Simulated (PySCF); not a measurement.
# A single-point calculation

[Ce(CO3)]2+ (singlet). PySCF 2.14.0, RKS PBE0, Ce x2c-SVPall, O x2c-SVPall, C x2c-SVPall; spin-free X2C-1e, Gaussian nucleus; density fitting; no spin-orbit coupling. Purpose: basis and core treatment x2c-SVP.

```python
mol = gto.M(atom='''
Ce     0.00000     0.00000    -0.52985
O      1.08425    -0.00000     1.13261
O     -1.08425     0.00000     1.13261
C      0.00000     0.00000     2.05082
O     -0.00000     0.00000     3.20032''',
    basis={'Ce': 'x2c-SVPall', 'O': 'x2c-SVPall', 'C': 'x2c-SVPall'},
    nucmod='G',
    charge=2, spin=0)
mf = dft.RKS(mol, xc='PBE0')
mf.grids.atom_grid = (99, 590)  # f atoms: unpruned, at least (60, 302)
mf = mf.density_fit()  # fitting sets: Ce AutoAux, O AutoAux, C AutoAux
mf = mf.sfx2c1e()
mf.conv_tol = 1e-08; mf.max_cycle = 55
mf.kernel(dm0)  # dm0: free metal ions and neutral atoms
mf.nuc_grad_method().kernel()
```

Run from Python with OMP_NUM_THREADS=2; the lines above give its settings. Where DIIS fails, smearing, a level shift and second-order steps follow.
It took 37 s on 2 threads of Arm Neoverse V1 (shared host).

Task: Where do the frontier levels lie, over both spins?

Result: HOMO -19.69 eV, LUMO -17.40 eV. 

Task: What are the Mulliken charges and spins?

Result: 
```csv
atom,charge (e),spin (e)
Ce1,1.728,0.000
O2,-0.193,0.000
O3,-0.193,0.000
C4,0.574,0.000
O5,0.084,0.000
```

Task: What forces act on the atoms (eV/Å)?

Result: 
```
Ce   0.00  0.00  1.12
O   -0.83  0.00 -0.43
O    0.83  0.00 -0.43
C    0.00  0.00 -0.51
O    0.00  0.00  0.26
```
Forces carry noise of the integration grid, about 0.01 to 0.03 eV/Å.

The geometry was relaxed with PBE0 (Ce lcecp-2-SVP with ECP46, O def2-SVP, C def2-SVP).
